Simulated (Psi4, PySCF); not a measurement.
Conformational energy of C8H7NO, SMILES c1c[nH]c(-c2ccco2)c1. Scanned: dihedral N3–C4–C5–O9; all other coordinates were relaxed at GFN2-xTB. Points at φ and −φ are mirror images. Heavy atoms are numbered in the order of the SMILES c1c[nH]c(-c2ccco2)c1, hydrogens after them in the order of the atoms that carry them; the mirror image has the same energies with the sign of each dihedral reversed.

Computed with: RHF/6-31G* = restricted Hartree-Fock/6-31G*, spherical d, density fitting // GFN2-xTB (PySCF 2.14.0); PBE-D3(BJ)/def2-SVP // GFN2-xTB (Psi4); RKS-B3LYP/6-31G* = restricted B3LYP/6-31G*, spherical d, density fitting // GFN2-xTB (PySCF).

Energies in kcal/mol, each method relative to its own lowest point.

| φ / ° | RHF/6-31G* | PBE-D3(BJ)/def2-SVP | RKS-B3LYP/6-31G* |
|---|---|---|---|
| -165 | 1.5 | 1.4 | 1.5 |
| -150 | 1.9 | 2.0 | 2.0 |
| -135 | 2.5 | 3.0 | 2.8 |
| -120 | 3.3 | 4.2 | 3.8 |
| -105 | 3.8 | 5.3 | 4.7 |
| -90 | 3.9 | 5.8 | 5.0 |
| -75 | 3.4 | 5.1 | 4.4 |
| -60 | 2.4 | 3.8 | 3.2 |
| -45 | 1.4 | 2.3 | 2.0 |
| -30 | 0.6 | 1.1 | 0.9 |
| -15 | 0.1 | 0.3 | 0.2 |
| 0 | 0.0 | 0.0 | 0.0 |
| 15 | 0.1 | 0.3 | 0.2 |
| 30 | 0.6 | 1.1 | 0.9 |
| 45 | 1.4 | 2.3 | 2.0 |
| 60 | 2.4 | 3.8 | 3.2 |
| 75 | 3.4 | 5.1 | 4.4 |
| 90 | 3.9 | 5.8 | 5.0 |
| 105 | 3.8 | 5.3 | 4.7 |
| 120 | 3.3 | 4.2 | 3.8 |
| 135 | 2.5 | 3.0 | 2.8 |
| 150 | 1.9 | 2.0 | 2.0 |
| 165 | 1.5 | 1.4 | 1.5 |
| 180 | 1.4 | 1.2 | 1.4 |
